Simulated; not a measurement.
Cu(hfac)(C2Me2) (C9H7CuF6O2): single points at one geometry.

```yaml
crystal:
  periodic: [false, false, false]
  atoms:
    - {symbol: Cu, position_ang: [-0.470442, -0.697444, 0.004538]}
    - {symbol: O, position_ang: [1.302572, -0.303035, -0.731558]}
    - {symbol: C, position_ang: [1.826913, 0.847640, -0.623675]}
    - {symbol: C, position_ang: [3.218432, 0.948320, -1.286810]}
    - {symbol: F, position_ang: [4.018407, -0.042659, -0.847252]}
    - {symbol: F, position_ang: [3.834999, 2.124525, -1.035421]}
    - {symbol: F, position_ang: [3.095823, 0.823495, -2.626269]}
    - {symbol: C, position_ang: [1.292696, 2.001192, -0.013526]}
    - {symbol: C, position_ang: [0.008151, 2.042846, 0.567678]}
    - {symbol: C, position_ang: [-0.491980, 3.392202, 1.130363]}
    - {symbol: F, position_ang: [-1.044395, 3.220254, 2.345714]}
    - {symbol: F, position_ang: [-1.435976, 3.904810, 0.309873]}
    - {symbol: F, position_ang: [0.495955, 4.307601, 1.245639]}
    - {symbol: O, position_ang: [-0.842620, 1.106985, 0.671263]}
    - {symbol: H, position_ang: [1.898458, 2.913496, -0.003815]}
    - {symbol: C, position_ang: [-0.976644, -2.585437, -0.229333]}
    - {symbol: C, position_ang: [-0.170792, -3.632119, -0.876614]}
    - {symbol: C, position_ang: [-1.914966, -1.987058, 0.374573]}
    - {symbol: C, position_ang: [-3.190088, -1.719459, 1.058019]}
    - {symbol: H, position_ang: [0.817212, -3.737872, -0.384943]}
    - {symbol: H, position_ang: [-0.691956, -4.611026, -0.832496]}
    - {symbol: H, position_ang: [0.023737, -3.386599, -1.940201]}
    - {symbol: H, position_ang: [-3.759896, -2.660537, 1.205138]}
    - {symbol: H, position_ang: [-3.818623, -1.019802, 0.470464]}
    - {symbol: H, position_ang: [-3.024975, -1.250320, 2.048641]}
basis:
  gaussian: {orbitals: def2-SVP, initial_orbitals: start.molden}
hamiltonian: {xc: pbe0, dispersion: d4}
scf: {omitted_lower_state_checks: [starts]}
output: {orbitals: {seedname: orbitals}}
```

The file start.molden holds the orbitals of an earlier run on this structure, at another level or in another basis.

```sh
$ dft run in.yaml --threads 2 --pin off --events-out ev --progress --plain --max-ram 31744MiB --backend cuda --devices 0, --max-vram 18GiB
```

Shortened log:

```
Functional definition: PBE0
3059 factors; integrals over basis functions are off by at most 1.3e-3 eV
mean field evaluation 1: about -74416.2670 eV, gradient 1.9e1 eV
mean field evaluation 2: about -74416.8866 eV, gradient 5.3e-1 eV
mean field evaluation 4: about -74417.7240 eV, gradient 4.5e-3 eV
mean field -74417.72400632 eV, -2734.8009150873 hartree, gradient 6.4e-5 eV, S^2 0.000000; 0 other end points of the search recorded, 0 dependent functions left out
reference -74417.72405279 eV, -2734.8009167951 hartree; 80, 80 occupied and 224, 224 virtual orbitals, 3059 factors
Total energy: -74418.38684484 eV, -2734.8252739536 hartree
Checks for a lower state left out: starts
```

Hardware: 2 threads of AMD EPYC 7R13 on a shared host and a share (18 GiB) of an NVIDIA H100 80GB HBM3. Wall time 2.7 s.

First input, but with `gaussian: {orbitals: def2-TZVP, fitting: {mean_field: def2-universal-jkfit}, initial_orbitals: start.molden}`, `hamiltonian: {xc: {name: LC-wPBE}}`, `output: {forces: true, orbitals: {seedname: orbitals}}` (abridged; 4.8 s):

```
Functional definition: LC-wPBE
mean field -74472.71451139 eV, -2736.8217788748 hartree, gradient 1.4e-5 eV, S^2 0.000000
Total energy: -74472.71451140 eV, -2736.8217788751 hartree
Atom 0 force    -0.197636    -0.325112     0.023329 eV/Å
Atom 1 force     0.614717     1.481240     0.164691 eV/Å
Atom 2 force    -0.911633    -0.609005     0.215774 eV/Å
Atom 3 force     0.336917    -0.017085    -0.162892 eV/Å
Atom 4 force    -0.397682     0.593508    -0.259861 eV/Å
Atom 5 force    -0.317322    -0.728655    -0.183205 eV/Å
Atom 6 force     0.105312     0.090907     0.749654 eV/Å
Atom 7 force    -0.060791    -0.084639    -0.011335 eV/Å
Atom 8 force    -0.228491    -1.066767    -0.261661 eV/Å
Atom 9 force    -0.144063     0.301265     0.155056 eV/Å
Atom 10 force     0.324777     0.164272    -0.669619 eV/Å
Atom 11 force     0.534178    -0.256460     0.476009 eV/Å
Atom 12 force    -0.634240    -0.507530    -0.037838 eV/Å
Atom 13 force     1.124631     1.153031    -0.161425 eV/Å
Atom 14 force    -0.355513    -0.525395    -0.014098 eV/Å
Atom 15 force    -1.972120     1.327621     1.289854 eV/Å
Atom 16 force     0.410960    -0.373853    -0.295773 eV/Å
Atom 17 force     2.033970    -1.232324    -1.295633 eV/Å
Atom 18 force    -0.515865     0.213124     0.290174 eV/Å
Atom 19 force    -0.582076     0.085464    -0.231313 eV/Å
Atom 20 force     0.254250     0.594972     0.004979 eV/Å
Atom 21 force    -0.156798    -0.100256     0.604368 eV/Å
Atom 22 force     0.378824     0.514560    -0.113263 eV/Å
Atom 23 force     0.394133    -0.407058     0.285126 eV/Å
Atom 24 force    -0.038439    -0.285826    -0.561098 eV/Å
Dipole moment:    -0.503544    -0.830948     0.059559 e Å
Checks for a lower state left out: starts
```

First input, but with `gaussian: {orbitals: 6-31G}`, `hamiltonian: {xc: hf}` (abridged; 1.8 s):

```
Functional definition: HF
mean field -74273.43427119 eV, -2729.4983651243 hartree, gradient 2.7e-5 eV, S^2 0.000000
Total energy: -74273.43427119 eV, -2729.4983651243 hartree
Checks for a lower state left out: starts
```

The first input with `gaussian: {orbitals: def2-TZVP, fitting: {mean_field: def2-universal-jkfit}, initial_orbitals: start.molden}`, `hamiltonian: {xc: pbe, dispersion: d4}` (abridged; 3.1 s):

```
Functional definition: PBE
mean field -74458.92170261 eV, -2736.3149025011 hartree, gradient 2.0e-5 eV, S^2 0.000000
Total energy: -74459.69223243 eV, -2736.3432189498 hartree
Checks for a lower state left out: starts
```

The first input with `gaussian: {orbitals: 6-31G}`, `hamiltonian: {xc: {name: B3LYP}, dispersion: d4}` (abridged; 2.5 s):

```
Functional definition: B3LYP
mean field evaluation 16: about -74469.0112 eV, gradient 1.9e-3 eV
mean field -74469.01115299 eV, -2736.6856829636 hartree, gradient 3.9e-5 eV, S^2 0.000000
Total energy: -74470.22863861 eV, -2736.7304247351 hartree
Checks for a lower state left out: starts
```

Geometry: PBE-D4/def2-SVP.

The 6-31G sets use Cartesian d functions. LC-ωPBE has ω = 0.4 bohr⁻¹. B3LYP takes the VWN-RPA correlation. Single mean-field runs in def2-TZVP are fitted with def2-universal-jkfit.
